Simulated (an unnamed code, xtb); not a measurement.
One start relaxed at several levels (xtb for GFN2-xTB, else the unnamed code in def2-TZVP; the unnamed code runs unrestricted): CH7Si2 (intended: SMILES [SiH2]C[SiH3]), flat 2D drawing taken as the geometry.

```xyz
10

Si    -0.1104     1.5365    -1.4103
C     -0.0102     0.1403    -0.1287
Si     0.0899    -1.2559     1.1529
H      1.0534     1.8561    -2.2355
H     -1.3473     2.2900    -1.5718
H     -1.0478     0.3285     0.1575
H      1.0260    -0.0478    -0.4145
H      0.1674    -2.3361     2.1444
H      1.4804    -1.5082     0.7694
H     -1.3014    -1.0035     1.5366
```
Charge 0, spin multiplicity 2.

The start has about C2v symmetry, which a relaxation tends to keep; saddle points are then followed down their imaginary modes, and whether a run stops on one can hang on numerical noise. Bonds are judged by distance (1.2 times the sum of covalent radii, 1.32 for bridging hydrogen, 1.5 where pieces are held stiffly; atoms across a flat four-ring of two O, N, S or halogen bridges, and doubly bridged s-block atoms, are not joined).

The multiplicity alone is fixed; the levels may sit in different spatial states.

```
level                                                                 first stationary point  lowering from it (kcal/mol)                                       final structure  point group  C–Si bonds (Å)   C–H bonds (Å)  Si–H bonds (Å)  lowest mode (cm⁻¹)  rough cost (core-s, shared machine)
------------  ------------------------------------------------------------------------------  ---------------------------  ----------------------------------------------------  -----------  --------------  --------------  --------------  ------------------  -----------------------------------
GFN2-xTB                                                       first-order saddle, 113i cm⁻¹                          0.7                                            same bonds           C1  1.897 to 1.899  1.090 to 1.093  1.459 to 1.467                 106                                    -
PBE           saddle of order 1 or more (639i, 33i, 27i cm⁻¹; values under 40i may be noise)                         55.3                                            same bonds           Cs  1.886 to 1.891           1.101  1.495 to 1.501                  94                                  600
B3LYP (VWN5)       saddle of order 1 or more (726i, 16i cm⁻¹; values under 40i may be noise)                          0.0  separated CH4Si + H3Si (closest contact H···H 6.2 Å)          C2v           1.702           1.083  1.468 to 1.474                   -                                  200
```

GFN2-xTB: Another start of this set ends 0.29 kcal/mol lower at this level (same bonds; that end against this one: another conformation, H–Si–C–Si torsions 59/61/65/179° against 58/60/62/172/178°; Cs).
GFN2-xTB: This xTB method has no spin polarisation; the multiplicity only sets the occupations.
GFN2-xTB: At the first point: The run left the plane of its flat start without a push: numerical noise or an electronic solution of lower symmetry broke it.
PBE, B3LYP (VWN5): At the end point <S²> = 0.75.
PBE: At the first point the molecule had also come apart at the C–SiH3 bond, which formed again only on following the imaginary modes. Which piece holds the spin there is not read from the run.
B3LYP (VWN5): Another start of this set ends 54.2 kcal/mol lower at this level (the intended structure, SMILES [SiH2]C[SiH3]; Cs).
B3LYP (VWN5): The final structure is still the first saddle, not a minimum reached by following its modes (hence the lowering of 0.0), so the contrast with PBE's final structure is not a difference between the functionals. Which piece holds the spin is not read from the run.
